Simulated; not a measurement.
All-electron atom: Es+ in [Rn] 5f11 7s1 (the NIST ground configuration). Method: Dirac Kohn-Sham, PBE, spin-unpolarised, spherical densities, point nucleus; open shells are shared between the two j in proportion to 2j + 1; computed with a radial shooting solver on a logarithmic mesh with Libxc functionals.

Radial electron density D(r) = 4 pi r^2 rho(r):

r (bohr)   D(r) (e/bohr)
0.0007001          22.98
0.0009565          33.58
0.001317           48.59
0.001814           68.43
0.002498           92.84
0.003413           119.1
0.0047             143.7
0.006472           159.0
0.008913           158.9
0.01218            146.9
0.01677            139.3
0.02309            156.6
0.0318             188.4
0.04344            190.3
0.05983            162.0
0.08239            172.5
0.1135             190.9
0.155              141.0
0.2135             131.5
0.294              135.0
0.4048             70.74
0.5531             50.11
0.7616             40.97
1.049              23.44
1.444              12.66
1.973              5.129
2.718              1.452
3.742             0.4434
5.154             0.1157
7.041            0.01380
9.696          0.0004096

D(r) has 4 maxima, at r = 0.00759, 0.0376, 0.106, 0.259 bohr, and minima at 0.0162, 0.0664, 0.186 bohr, inside which lie 2.12, 10.80, 30.26 electrons.

Time and hardware: the run behind this took 0.23 s of wall time on one thread (processor not recorded).
